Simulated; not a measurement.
Saddle point of C3H7ClMg, singlet (C₃H₇ClMg ([CH3][CH]([CH3])[Mg][Cl]) → C₃H₇ClMg ([CH3][CH][CH2][MgH][Cl]); bonds formed: Mg1–C4, Mg1–H5; bonds broken: Mg1–C2, C4–H5), PBE0-D4/def2-TZVP structure:

```
12
angstrom
Mg -0.3618 -0.6547 1.5766
C 0.3870 0.5637 -0.0985
C -0.7809 0.8331 -1.0157
C 1.1337 -0.6191 -0.2001
H 0.7538 -1.8489 0.8441
Cl -1.8163 -0.4373 3.2016
H 0.8775 1.4183 0.3618
H -1.3478 -0.0805 -1.2346
H -0.4655 1.2349 -1.9869
H -1.4861 1.5495 -0.5879
H 2.1603 -0.6418 0.1498
H 0.9461 -1.3175 -1.0103
```

Energies are electronic, without zero-point energy. Barriers and step energies count from the start structure reached by relaxing down the imaginary mode; all methods use the PBE0-D4 structures, on which another method's saddle can fall below an end. Program: an electronic-structure code. Basis: def2-TZVPP, with def2-QZVPP for the basis limit. Cores are frozen in the correlated methods. The outer core shell of Li, Na, Mg and K is correlated. The def2 sets are not built for correlating such inner shells, so the correlated values are less sure here. B3LYP uses VWN-RPA correlation. Extrapolation: Hartree–Fock as exp(−7.88 √X), correlation as X^−2.97.

| method | barrier (kJ/mol) | step energy (kJ/mol) |
| --- | --- | --- |
| SPW92 | 138.8 | 62.8 |
| PBE-D4 | 141.8 | 50.2 |
| BLYP-D4 | 143.1 | 33.9 |
| r2SCAN-D4 | 138.1 | 43.9 |
| B97M-V | 140.4 | 26.8 |
| PBE0-D4 | 152.7 | 53.7 |
| B3LYP-D4 | 151.7 | 38.3 |
| r2SCAN0-D4 | ? | 49.0 |
| BHLYP-D4 | 163.7 | 39.4 |
| CAM-B3LYP-D4 | 160.4 | 42.9 |
| wB97X-V | 163.2 | 48.4 |
| wB97M-V | ? | 44.8 |
| B2PLYP | 160.4 | 48.5 |
| PBE-QIDH | 165.2 | 60.4 |
| RPA on PBE | 156.4 | 48.1 |
| HF | ? | 24.1 |
| MP2 | 171.5 | 59.3 |
| CCSD | 169.5 | 48.0 |
| CCSD(T) | 163.9 | 48.0 |

Problem. Fill in the withheld barriers. (To be estimated.)

Solution. Computed: r2SCAN0-D4 149.9; wB97M-V 160.9; HF 176.6 kJ/mol. Each is the energy of the saddle less that of the start structure, by the same method.

For comparison, the barrier by CCSD(T) at an estimated basis limit (MP2 extrapolated from triple and quadruple zeta, plus CCSD(T) − MP2 in triple zeta) is 157.8 kJ/mol.

No T1 diagnostic of these runs exceeds 0.012.

Labels in which every atom is bracketed show which atoms are joined, not bond orders.

For scale, one of the runs: CCSD(T)/def2-TZVPP, 265 basis functions (an equivalent command: `dft run in.yaml --threads 8`). Time: 68 s of wall clock on 8 CPU threads; the host was shared. Peak host memory: 7.1 GiB.
